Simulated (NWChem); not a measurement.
```tsv
	SMILES	formula	geometry optimised at
A	Cl[SiH]1OCO1	CH3ClO2Si	B3LYP/6-31G* (spherical d)
B	N#C/N=C\[SiH2]F	C2H3FN2Si	B3LYP/6-31G* (spherical d)
C	C1[Si@@H](F)N=CN=1	C2H3FN2Si	B3LYP/6-31G* (spherical d)
D	C=C[SiH](O)F	C2H5FOSi	B3LYP/6-31G* (spherical d)
```

Question: Rank by dipole moment, lowest first, as NWChem gives it at BLYP/def2-TZVP. Flexible species stand in one conformer each, which need not be the lowest.

Answer: A (0.87 D), C (1.63 D), D (2.18 D), B (2.98 D)
